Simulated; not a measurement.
Series GaH2X: PBE0-D4/def2-SVP single points on relaxed structures, gas phase. Core potentials for I, no spin–orbit coupling. Binding counts from free atoms in the multiplicity of their measured ground term, without zero-point energy. The structures are stationary points that may keep the symmetry of their start.

Q: Estimate the order by LUMO (eV), lowest first.
A. GaH2Br (singlet)
B. GaH2(NCS) (CH2GaNS) (singlet)
C. GaH2Me (CH5Ga) (singlet)
D. GaH2F (singlet)
E. GaH2(CCH) (C2H3Ga) (singlet)
F. GaH2(NH2) (GaNH4) (singlet)
G. GaH2(OH) (GaOH3) (singlet)
H. GaH2Cl (singlet)
I. GaH2I (singlet)
J. GaH2(CN) (CH2GaN) (singlet)

A: J (-2.64), B (-2.18), I (-2.01), E (-1.95), A (-1.88), H (-1.76), D (-1.53), C (-1.35), G (-1.07), F (-0.56).

In full:

```tsv
species	atoms	state	geometry	HOMO (eV)	LUMO (eV)	gap (eV)	binding per atom (eV)	point group (within 0.1 Å)
GaH2Br	4	singlet	PBE-D4/def2-TZVP	-7.95	-1.88	6.07	2.27	C2v
GaH2Cl	4	singlet	PBE-D4/def2-TZVP	-8.32	-1.76	6.56	2.38	C2v
GaH2I	4	singlet	PBE-D4/def2-TZVP	-7.40	-2.01	5.39	2.12	C2v
GaH2F	4	singlet	PBE0-D4/def2-TZVP	-8.87	-1.53	7.34	2.63	C2v
GaH2(CN) (CH2GaN)	5	singlet	PBE-D4/def2-TZVP	-9.17	-2.64	6.53	3.54	C2v
GaH2(OH) (GaOH3)	5	singlet	r2SCAN-D4/def2-TZVP	-8.44	-1.07	7.38	2.80	Cs
GaH2(CCH) (C2H3Ga)	6	singlet	PBE-D4/def2-TZVP	-7.85	-1.95	5.90	3.62	C2v
GaH2(NH2) (GaNH4)	6	singlet	r2SCAN-D4/def2-TZVP	-7.25	-0.56	6.69	2.81	C2v
GaH2(NCS) (CH2GaNS)	6	singlet	PBE0-D4/def2-SVP	-7.04	-2.18	4.86	3.60	C2v
GaH2(NCO) (CH2GaNO)	6	singlet	B3LYP-D4/def2-SVP	-8.03	-1.90	6.13	3.98	C2v
GaH2Me (CH5Ga)	7	singlet	PBE0-D4/def2-TZVP	-8.01	-1.35	6.67	3.09	–
GaH2(SiH3) (GaSiH5)	7	singlet	B3LYP-D4/def2-TZVP	-7.64	-2.13	5.51	2.50	Cs
GaH2(CF3) (CH2F3Ga)	7	singlet	r2SCAN-D4/def2-SVP	-8.59	-2.22	6.37	3.38	–
GaH2(vinyl) (C2H5Ga)	8	singlet	B3LYP-D4/def2-TZVP	-8.00	-1.70	6.30	3.53	Cs
```

The gap (eV) runs from 4.86 (GaH2(NCS)) to 7.38 (GaH2(OH)).

Cost: 42 of the runs behind this (inputs of 4 to 8 atoms) took 0.4 to 33 s of wall time each (median 1.1 s), on 2 to 4 threads of various AMD EPYC, Arm Neoverse and Intel Xeon processors. Of these: PBE0-D4/def2-SVP single point (14 runs, 4 to 8 atoms), 0.4 to 1.1 s each on 2 to 4 threads; r2SCAN-D4/def2-SVP relaxation (7 atoms), 33 s on 4 threads. Launch command of the longest: `dft run in.yaml --threads 4 --pin off --events-out ev --progress --plain --max-ram 3916MiB`. The times give a sense of scale, and aren't a controlled comparison. The hosts were shared, so the times are rough. The program was a development build.
